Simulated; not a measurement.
Results of a calculation; reference values are marked as such.
All-electron atom: He in 1s1 2p1 (not the ground configuration).

Code: a radial shooting solver on a logarithmic mesh with Libxc functionals. Model: Dirac Kohn-Sham, PBE, spin-unpolarised, spherical densities, point nucleus; open shells fill j = l - 1/2 first.

Energy parts (Ry):
total: -4.06315
kinetic: 4.02140
electron-nucleus: -8.78965
Hartree: 1.90613
exchange-correlation: -1.20104

Orbitals (lengths in bohr, moments of r in powers of bohr):
orbital  occ.  eigenvalue (Ry)     <r>
1s1/2       1         -2.36897  0.7908
2p1/2       1         -0.11490   4.887
2p3/2       0         -0.11489   4.887

The highest occupied level is 2p1/2 at -1.563 eV. The density falls to 0.001 e/bohr^3 at r = 3.90 bohr.

Timing: the calculation behind this took 0.03 s (wall time) on one thread (processor not recorded).
